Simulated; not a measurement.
The multiplicity was assumed; other spin states weren't computed.

Calculation: PBE-D3(BJ)/def2-SVP. No frequencies were computed at this level.

Input:
```yaml
crystal:
  periodic: [false, false, false]
  atoms:
    - { symbol: Cr, position_ang: [0.00349, 0.000995, 0.159332] }
    - { symbol: C, position_ang: [1.772365, -0.011155, 1.289214] }
    - { symbol: H, position_ang: [1.473143, -0.224302, 2.318689] }
    - { symbol: H, position_ang: [2.525111, -0.750954, 1.017544] }
    - { symbol: H, position_ang: [2.255878, 0.968307, 1.286169] }
    - { symbol: C, position_ang: [-0.840721, 1.524909, 1.330399] }
    - { symbol: H, position_ang: [-0.578296, 2.549554, 1.067174] }
    - { symbol: H, position_ang: [-1.930896, 1.458591, 1.351953] }
    - { symbol: H, position_ang: [-0.483675, 1.356695, 2.34986] }
    - { symbol: C, position_ang: [-0.863039, -1.506048, 1.336557] }
    - { symbol: H, position_ang: [-1.887074, -1.791661, 1.096158] }
    - { symbol: H, position_ang: [-0.257499, -2.415262, 1.333724] }
    - { symbol: H, position_ang: [-0.871611, -1.123197, 2.360309] }
    - { symbol: C, position_ang: [1.503369, -0.039275, -1.374567] }
    - { symbol: H, position_ang: [2.016219, -0.997009, -1.280505] }
    - { symbol: H, position_ang: [1.221931, 0.07287, -2.41574] }
    - { symbol: H, position_ang: [2.21492, 0.755768, -1.149514] }
    - { symbol: C, position_ang: [-0.754891, 1.337229, -1.338805] }
    - { symbol: H, position_ang: [-0.181588, 2.26037, -1.247838] }
    - { symbol: H, position_ang: [-0.737253, 1.050815, -2.384572] }
    - { symbol: H, position_ang: [-1.793536, 1.550494, -1.084327] }
    - { symbol: C, position_ang: [-0.818401, -1.306006, -1.331313] }
    - { symbol: H, position_ang: [-1.901651, -1.267965, -1.213105] }
    - { symbol: H, position_ang: [-0.604405, -1.137757, -2.380902] }
    - { symbol: H, position_ang: [-0.481886, -2.316006, -1.095794] }
basis:
  gaussian: { orbitals: def2-svp }
hamiltonian:
  xc: pbe
  dispersion: d3bj
relax:
  max_steps: 150
```

Output:

```
Functional definition: PBE
2389 factors; their error is unknown
mean field evaluation 1: about -34867.3512 eV, gradient 1.4e2 eV
mean field evaluation 2: about -34509.7410 eV, gradient 3.4e2 eV
mean field evaluation 4: about -34861.5102 eV, gradient 1.7e2 eV
mean field evaluation 8: about -34908.3235 eV, gradient 2.5e-1 eV
mean field -34908.32368420 eV, -1282.8572336826 hartree, gradient 1.2e-5 eV, S^2 0.000000; 0 other end points of the search recorded, 0 dependent functions left out
reference -34908.32374366 eV, -1282.8572358680 hartree; 39, 39 occupied and 166, 166 virtual orbitals, 2389 factors
relax step   1: F+E_penalty+E_count = -34909.04793157 eV  Δ(F+E_penalty+E_count) = +0.000e0 eV  max|allowed force component| = 6.415e-1 eV/Å  Δτ_max = 0.0000 Å  (49 SCF iters, accepted)
these checks for a lower state are left out or cut short: starts, cluster_reference, orbital_swaps, neighbouring_geometries, increment
2389 factors; their error is unknown
mean field evaluation 16: about -34908.6801 eV, gradient 9.4e-3 eV
mean field -34908.68005937 eV, -1282.8703302287 hartree, gradient 1.6e-5 eV, S^2 0.000000; 0 other end points of the search recorded, 0 dependent functions left out
reference -34908.68012089 eV, -1282.8703324896 hartree; 39, 39 occupied and 166, 166 virtual orbitals, 2389 factors
relax step   2: F+E_penalty+E_count = -34909.43578717 eV  Δ(F+E_penalty+E_count) = -3.879e-1 eV  max|allowed force component| = 3.554e-1 eV/Å  Δτ_max = 0.1547 Å  (39 SCF iters, accepted)
these checks for a lower state are left out or cut short: starts, cluster_reference, orbital_swaps, neighbouring_geometries, increment
2389 factors; their error is unknown
mean field -34908.69412523 eV, -1282.8708471395 hartree, gradient 1.6e-5 eV, S^2 0.000000; 0 other end points of the search recorded, 0 dependent functions left out
reference -34908.69418661 eV, -1282.8708493953 hartree; 39, 39 occupied and 166, 166 virtual orbitals, 2389 factors
relax step   3: F+E_penalty+E_count = -34909.44732138 eV  Δ(F+E_penalty+E_count) = -1.153e-2 eV  max|allowed force component| = 1.714e-1 eV/Å  Δτ_max = 0.0672 Å  (35 SCF iters, accepted)
these checks for a lower state are left out or cut short: starts, cluster_reference, orbital_swaps, neighbouring_geometries, increment
2389 factors; their error is unknown
mean field evaluation 32: about -34908.6996 eV, gradient 9.6e-4 eV
mean field -34908.69960462 eV, -1282.8710485033 hartree, gradient 1.3e-5 eV, S^2 0.000000; 0 other end points of the search recorded, 0 dependent functions left out
reference -34908.69966596 eV, -1282.8710507574 hartree; 39, 39 occupied and 166, 166 virtual orbitals, 2389 factors
relax step   4: F+E_penalty+E_count = -34909.45261929 eV  Δ(F+E_penalty+E_count) = -5.298e-3 eV  max|allowed force component| = 9.738e-2 eV/Å  Δτ_max = 0.0293 Å  (35 SCF iters, accepted)
these checks for a lower state are left out or cut short: starts, cluster_reference, orbital_swaps, neighbouring_geometries, increment
2389 factors; their error is unknown
mean field -34908.69857259 eV, -1282.8710105769 hartree, gradient 1.0e-5 eV, S^2 0.000000; 0 other end points of the search recorded, 0 dependent functions left out
reference -34908.69863338 eV, -1282.8710128108 hartree; 39, 39 occupied and 166, 166 virtual orbitals, 2389 factors
relax step   5: F+E_penalty+E_count = -34909.45399960 eV  Δ(F+E_penalty+E_count) = -1.380e-3 eV  max|allowed force component| = 4.834e-1 eV/Å  Δτ_max = 0.1223 Å  (34 SCF iters, accepted)
these checks for a lower state are left out or cut short: starts, cluster_reference, orbital_swaps, neighbouring_geometries, increment
2389 factors; their error is unknown
mean field -34908.70812214 eV, -1282.8713615164 hartree, gradient 1.3e-5 eV, S^2 0.000000; 0 other end points of the search recorded, 0 dependent functions left out
reference -34908.70818312 eV, -1282.8713637576 hartree; 39, 39 occupied and 166, 166 virtual orbitals, 2389 factors
relax step   6: F+E_penalty+E_count = -34909.46298246 eV  Δ(F+E_penalty+E_count) = -8.983e-3 eV  max|allowed force component| = 2.554e-1 eV/Å  Δτ_max = 0.0197 Å  (36 SCF iters, accepted)
these checks for a lower state are left out or cut short: starts, cluster_reference, orbital_swaps, neighbouring_geometries, increment
2389 factors; their error is unknown
mean field -34908.70752242 eV, -1282.8713394769 hartree, gradient 1.4e-5 eV, S^2 0.000000; 0 other end points of the search recorded, 0 dependent functions left out
reference -34908.70758318 eV, -1282.8713417102 hartree; 39, 39 occupied and 166, 166 virtual orbitals, 2389 factors
relax step   7: F+E_penalty+E_count = -34909.46310580 eV  Δ(F+E_penalty+E_count) = -1.233e-4 eV  max|allowed force component| = 9.673e-2 eV/Å  Δτ_max = 0.0240 Å  (36 SCF iters, accepted)
these checks for a lower state are left out or cut short: starts, cluster_reference, orbital_swaps, neighbouring_geometries, increment
2389 factors; their error is unknown
mean field -34908.71578670 eV, -1282.8716431837 hartree, gradient 1.4e-5 eV, S^2 0.000000; 0 other end points of the search recorded, 0 dependent functions left out
reference -34908.71584757 eV, -1282.8716454206 hartree; 39, 39 occupied and 166, 166 virtual orbitals, 2389 factors
relax step   8: F+E_penalty+E_count = -34909.47132524 eV  Δ(F+E_penalty+E_count) = -8.219e-3 eV  max|allowed force component| = 1.257e-2 eV/Å  Δτ_max = 0.0593 Å  (35 SCF iters, accepted)
these checks for a lower state are left out or cut short: starts, cluster_reference, orbital_swaps, neighbouring_geometries, increment
2389 factors; their error is unknown
mean field evaluation 64: about -34908.8043 eV, gradient 2.3e-1 eV
mean field -34908.71051515 eV, -1282.8714494579 hartree, gradient 1.1e-5 eV, S^2 0.000000; 0 other end points of the search recorded, 0 dependent functions left out
reference -34908.71057649 eV, -1282.8714517121 hartree; 39, 39 occupied and 166, 166 virtual orbitals, 2389 factors
relax step   9: F+E_penalty+E_count = -34909.46695419 eV  Δ(F+E_penalty+E_count) = +4.371e-3 eV  max|allowed force component| = 1.802e-1 eV/Å  Δτ_max = 0.1486 Å  (34 SCF iters, rejected (line search))
these checks for a lower state are left out or cut short: starts, cluster_reference, orbital_swaps, neighbouring_geometries, increment
2389 factors; their error is unknown
mean field -34908.71730516 eV, -1282.8716989863 hartree, gradient 1.3e-5 eV, S^2 0.000000; 0 other end points of the search recorded, 0 dependent functions left out
reference -34908.71736625 eV, -1282.8717012312 hartree; 39, 39 occupied and 166, 166 virtual orbitals, 2389 factors
relax step  10: F+E_penalty+E_count = -34909.47171156 eV  Δ(F+E_penalty+E_count) = -3.863e-4 eV  max|allowed force component| = 1.151e-1 eV/Å  Δτ_max = 0.0515 Å  (34 SCF iters, accepted)
these checks for a lower state are left out or cut short: starts, cluster_reference, orbital_swaps, neighbouring_geometries, increment
2389 factors; their error is unknown
mean field -34908.71829751 eV, -1282.8717354544 hartree, gradient 1.3e-5 eV, S^2 0.000000; 0 other end points of the search recorded, 0 dependent functions left out
reference -34908.71835867 eV, -1282.8717377020 hartree; 39, 39 occupied and 166, 166 virtual orbitals, 2389 factors
relax step  11: F+E_penalty+E_count = -34909.47475135 eV  Δ(F+E_penalty+E_count) = -3.040e-3 eV  max|allowed force component| = 5.809e-2 eV/Å  Δτ_max = 0.0405 Å  (35 SCF iters, accepted)
these checks for a lower state are left out or cut short: starts, cluster_reference, orbital_swaps, neighbouring_geometries, increment
2389 factors; their error is unknown
mean field -34908.71721088 eV, -1282.8716955214 hartree, gradient 1.3e-5 eV, S^2 0.000000; 0 other end points of the search recorded, 0 dependent functions left out
reference -34908.71727208 eV, -1282.8716977706 hartree; 39, 39 occupied and 166, 166 virtual orbitals, 2389 factors
relax step  12: F+E_penalty+E_count = -34909.47454158 eV  Δ(F+E_penalty+E_count) = +2.098e-4 eV  max|allowed force component| = 4.530e-2 eV/Å  Δτ_max = 0.0180 Å  (36 SCF iters, rejected (line search))
these checks for a lower state are left out or cut short: starts, cluster_reference, orbital_swaps, neighbouring_geometries, increment
2389 factors; their error is unknown
mean field evaluation 96: about -34908.7183 eV, gradient 1.3e-5 eV
mean field -34908.71825200 eV, -1282.8717337821 hartree, gradient 1.3e-5 eV, S^2 0.000000; 0 other end points of the search recorded, 0 dependent functions left out
reference -34908.71831320 eV, -1282.8717360310 hartree; 39, 39 occupied and 166, 166 virtual orbitals, 2389 factors
relax step  13: F+E_penalty+E_count = -34909.47514745 eV  Δ(F+E_penalty+E_count) = -3.961e-4 eV  max|allowed force component| = 2.750e-2 eV/Å  Δτ_max = 0.0089 Å  (37 SCF iters, accepted)
these checks for a lower state are left out or cut short: starts, cluster_reference, orbital_swaps, neighbouring_geometries, increment
2389 factors; their error is unknown
mean field -34908.71815480 eV, -1282.8717302098 hartree, gradient 6.8e-6 eV, S^2 0.000000; 0 other end points of the search recorded, 0 dependent functions left out
reference -34908.71821599 eV, -1282.8717324585 hartree; 39, 39 occupied and 166, 166 virtual orbitals, 2389 factors
relax step  14: F+E_penalty+E_count = -34909.47519662 eV  Δ(F+E_penalty+E_count) = -4.917e-5 eV  max|allowed force component| = 4.600e-3 eV/Å  Δτ_max = 0.0043 Å  (28 SCF iters, accepted)
2389 factors; their error is unknown
mean field -34908.71815480 eV, -1282.8717302098 hartree, gradient 8.9e-6 eV, S^2 0.000000; 1 other end points of the search recorded, 0 dependent functions left out
reference -34908.71821599 eV, -1282.8717324585 hartree; 39, 39 occupied and 166, 166 virtual orbitals, 2389 factors
Total energy: -34909.47525781 eV, -1282.8995532325 hartree
Atom 0 at     0.003311     0.000421     0.199680 Å, force     0.001520    -0.000149     0.003327 eV/Å
Atom 1 at     1.739075     0.147061     1.222041 Å, force     0.000541     0.001023     0.000110 eV/Å
Atom 2 at     1.403212     0.012795     2.272318 Å, force     0.000169     0.000683     0.000547 eV/Å
Atom 3 at     2.559093    -0.556448     0.993643 Å, force     0.000151     0.000047    -0.000165 eV/Å
Atom 4 at     2.074368     1.194843     1.076399 Å, force     0.000110    -0.000237     0.000023 eV/Å
Atom 5 at    -0.962925     1.417962     1.265616 Å, force    -0.001046     0.000431    -0.000259 eV/Å
Atom 6 at    -0.770220     2.482593     1.044326 Å, force    -0.000279    -0.000160    -0.000197 eV/Å
Atom 7 at    -2.041524     1.185574     1.146808 Å, force     0.000125     0.000556     0.000126 eV/Å
Atom 8 at    -0.649893     1.182048     2.304979 Å, force    -0.000899    -0.000001     0.000639 eV/Å
Atom 9 at    -0.712011    -1.557903     1.267001 Å, force     0.000165    -0.001188    -0.000397 eV/Å
Atom 10 at    -1.736370    -1.920310     1.069804 Å, force     0.000160    -0.000181    -0.000111 eV/Å
Atom 11 at     0.024368    -2.374595     1.117835 Å, force    -0.000554     0.000097    -0.000139 eV/Å
Atom 12 at    -0.634996    -1.181397     2.309234 Å, force     0.000324    -0.000888     0.000610 eV/Å
Atom 13 at     1.451008    -0.205886    -1.309884 Å, force    -0.000463    -0.000400    -0.004600 eV/Å
Atom 14 at     1.804231    -1.227550    -1.054536 Å, force     0.000010    -0.000961     0.000264 eV/Å
Atom 15 at     1.116969    -0.175587    -2.360638 Å, force    -0.000492    -0.000484     0.001582 eV/Å
Atom 16 at     2.265927     0.525891    -1.150016 Å, force     0.000481     0.000421     0.000770 eV/Å
Atom 17 at    -0.582222     1.374976    -1.278578 Å, force    -0.000011     0.000070    -0.003751 eV/Å
Atom 18 at     0.132689     2.188828    -1.032932 Å, force     0.000570     0.000118     0.000288 eV/Å
Atom 19 at    -0.470229     1.083121    -2.336363 Å, force     0.000469    -0.000130     0.001559 eV/Å
Atom 20 at    -1.618663     1.712621    -1.086395 Å, force    -0.000655     0.000524     0.000720 eV/Å
Atom 21 at    -0.934646    -1.176376    -1.267596 Å, force    -0.000435     0.000276    -0.003902 eV/Å
Atom 22 at    -1.989795    -0.966576    -0.991065 Å, force    -0.000237     0.000607     0.000100 eV/Å
Atom 23 at    -0.766042    -0.920962    -2.327288 Å, force    -0.000049     0.000482     0.001760 eV/Å
Atom 24 at    -0.704711    -2.245143    -1.094295 Å, force     0.000325    -0.000556     0.001095 eV/Å
Dipole moment:     0.002509     0.000299     0.150838 e Å
```

Cost: around 2.6 core-minutes (rough).
